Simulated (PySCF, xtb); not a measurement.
B(Cl)(Me)2(OH2) (C₂H₈BClO), SMILES CB(C)Cl.O (of its parts, which are bonded in the computed structure), neutral, multiplicity 1.

GFN2-xTB run with xtb at its own geometry gives an orbital gap of 8.29 eV and a dipole moment of 4.12 D.

The structure is a stationary point at PBE0-D3(BJ)/def2-SVP. The structure was generated by enumeration; whether it is a known compound was not checked.

Problem. What does ωB97X/def2-TZVP (PySCF) give? (The exact figures need the calculation; the answer reports its results.)

Solution. gap 12.06 eV (levels -10.15 and 1.91 eV), dipole 3.63 D.
